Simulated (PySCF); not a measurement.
## ³³S chemical shifts

Computational details: PBE0/pcSseg-1 with gauge-including orbitals, structure optimised with GFN2-xTB, in PySCF 2.14 (non-relativistic Hamiltonian, single conformer, no solvent model, rapidly exchanging positions averaged).

Shieldings were converted by a linear fit to measured shifts: ³³S (scatter 33.3 ppm rms vs sulfate, solution or neat liquid). A few per cent of atoms miss by over 2 rms, more outside the fitted compound classes.

Q: Give the ³³S shifts of `CC[SiH2][SiH2]SCC(F)(F)F`, `FC1=CCCS1`, `C#C[C@@H]1C[C@@H](F)CSS1`, `C=CS(C)(=O)=O`.

A: 
| compound | environment | δ (ppm) |
| --- | --- | --- |
| CC[SiH2][SiH2]SCC(F)(F)F | sulfur bonded to C, Si | -496 |
| FC1=CCCS1 | sulfide sulfur | -277 |
| [CH:1]#[C:2][C@@H:3]1[CH2:4][C@@H:5]([F:6])[CH2:7][S:8][S:9]1 | S9: disulfide sulfur | -181 |
| [CH:1]#[C:2][C@@H:3]1[CH2:4][C@@H:5]([F:6])[CH2:7][S:8][S:9]1 | S8: disulfide sulfur | -296 |
| C=CS(C)(=O)=O | sulfone sulfur | -44 |

Q: Order these by ³³S shift, lowest first.
A. CC1(C)CC=C(C#N)[S@@]1=O
B. COCP(C)(C)=S
C. C=C1[C@@H](C#N)[C@@H](C)C[S@@]1=O
D. C=CS(C)(=O)=O
E. CC[SiH2][SiH2]SCC(F)(F)F
F. C=C[C@@](F)(Cl)C(C)=S

A: B (-546 ppm, sulfur bonded to P), E (-496 ppm, sulfur bonded to C, Si), D (-44 ppm, sulfone sulfur), C (41 ppm, sulfoxide sulfur), A (93 ppm, sulfoxide sulfur), F (657 ppm, thione sulfur).

Time and hardware: 10 timed runs behind this (PBE0/pcSseg-1 NMR shielding; inputs of 11 to 21 atoms) took 12 s to 2.7 min of wall time each (median 40 s), on one thread of various Arm Neoverse and Intel Xeon processors (where recorded). Some hosts were shared with other jobs.
